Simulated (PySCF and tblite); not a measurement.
Results of a calculation; reference values are marked as such.
C2H7FSi2, numbered as in [F:1][CH:2]1[SiH2:3][CH2:4][SiH2:5]1.

Search: ETKDG and KDG, MMFF94s, GFN2-xTB, 90 starts; geometries at GFN2-xTB. Energies: B3LYP-D3(BJ)/def2-SVP (IEF-PCM, water), with GFN2-xTB thermal terms (modes under about 100 cm⁻¹ blended into free rotors). Symmetry numbers and mirror images are counted. Conformers within 2.5 kcal/mol (GFN2-xTB free energy) were kept, 6 at most. GIAO shieldings: KT3/pcSseg-1 (IEF-PCM, water). Shifts are against TMS (¹H), TMS (¹³C), TMS (²⁹Si) at the same level; of two unlike H on one atom, a is the less shielded. (PySCF 2.14, tblite 0.8.)

Problem. Predict the averaged NMR shifts at 298.15 K.

Solution. ¹H: 6.29 (H2, 1H), 4.95 (H3a/H5a, 2H), 4.86 (H3b/H5b, 2H), 0.72 (H4a, 1H), 0.54 (H4b, 1H) ppm. ¹³C: 92.5 (C2), -10.0 (C4) ppm. ²⁹Si: -25.4 (Si3/Si5) ppm.

GFN2-xTB leaves a saturated small ring flat here that puckers in reality. Unscaled ²⁹Si shifts at such levels can be off by tens of ppm; differences between conformers or isomers are more reliable. Shifts are unscaled: against experiment ¹³C can be off by 15 ppm or more and ¹H by 0.8 ppm.

Run time: the calculation behind this (12 atoms in its input) took 13 s of wall time on one thread of Arm Neoverse V2. The host was shared with other jobs, which can slow a run.
